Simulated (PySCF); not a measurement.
Family: lone-pair M6O8 cages. Isolated molecules, 0 K electronic values unless said otherwise. Each species was relaxed from one start; no search for lower structures was made at this level. In the def2 sets, heavy atoms carry core potentials. Strings in code marks are SMILES.

The HOMO from two functionals at the same geometries (PBE0-D3(BJ)/def2-SVP), both in PySCF: PBE-D3(BJ)/def2-SVP and B3LYP-D3(BJ)/def2-SVP. B3LYP has the VWN-RPA correlation part, as in Gaussian. 

```tsv
species	PBE-D3(BJ)/def2-SVP (eV)	B3LYP-D3(BJ)/def2-SVP (eV)
Sn6O4(OH)4	-5.12	-6.01
Sn6O4(OCH3)4	-5.19	-6.08
Pb6O4(OH)4	-4.89	-5.87
[Bi6O8]2+	-13.20	-14.48
```

Over these rows, drawn at random from the members with no instability flagged (it was tested for open shells, ions and some series alone), PBE minus B3LYP-D3(BJ): mean +1.01 eV, from +0.88 eV to +1.29 eV.
